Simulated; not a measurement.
Results of a calculation; reference values are marked as such.
Neutral iodine, 53 electrons, occupied as [Kr] 4d10 5s2 5p5.

Code: a radial shooting solver on a logarithmic mesh with Libxc functionals. Model: Dirac Kohn-Sham, PBEsol, spin-unpolarised, spherical densities, point nucleus; open shells fill j = l - 1/2 first.

Energy parts (eV):
total: -193637.972
kinetic: 205239.883
electron-nucleus: -470710.631
Hartree: 76692.397
exchange-correlation: -4859.621

Orbitals (lengths in bohr, moments of r in powers of bohr; r(max) is where P^2 peaks):
| orbital | occ. | eigenvalue (eV) | r(max) | <r> | <r^4> |
|---|---|---|---|---|---|
| 1s1/2 | 2 | -32944.31 | 0.01754 | 0.02723 | 2.645e-06 |
| 2s1/2 | 2 | -5088.417 | 0.09929 | 0.1168 | 0.0004498 |
| 2p1/2 | 2 | -4774.718 | 0.07614 | 0.09849 | 0.0002871 |
| 2p3/2 | 4 | -4476.209 | 0.08094 | 0.1042 | 0.0003445 |
| 3s1/2 | 2 | -1026.698 | 0.2860 | 0.3140 | 0.01938 |
| 3p1/2 | 2 | -896.9919 | 0.2724 | 0.3042 | 0.01848 |
| 3p3/2 | 4 | -840.8256 | 0.2831 | 0.3157 | 0.02127 |
| 3d3/2 | 4 | -612.1298 | 0.2299 | 0.2866 | 0.01733 |
| 3d5/2 | 6 | -600.3146 | 0.2330 | 0.2902 | 0.01811 |
| 4s1/2 | 2 | -180.0468 | 0.6808 | 0.7401 | 0.5651 |
| 4p1/2 | 2 | -134.7832 | 0.6987 | 0.7729 | 0.7075 |
| 4p3/2 | 4 | -123.8088 | 0.7231 | 0.8013 | 0.8182 |
| 4d3/2 | 4 | -51.0772 | 0.7737 | 0.9154 | 1.664 |
| 4d5/2 | 6 | -49.3609 | 0.7823 | 0.9270 | 1.753 |
| 5s1/2 | 2 | -17.3664 | 1.703 | 1.966 | 29.90 |
| 5p1/2 | 2 | -7.7480 | 1.968 | 2.389 | 73.93 |
| 5p3/2 | 3 | -6.7392 | 2.059 | 2.514 | 91.77 |

The highest occupied level is 5p3/2 at -6.739 eV. Summed over all electrons, <r^2> = 61.41 bohr^2, which gives a Langevin (diamagnetic) susceptibility term of -48.6 x 10^-6 cm^3/mol. The density falls to 0.001 e/bohr^3 at r = 4.51 bohr.

The calculation behind this took 0.15 s on one thread (processor not recorded).
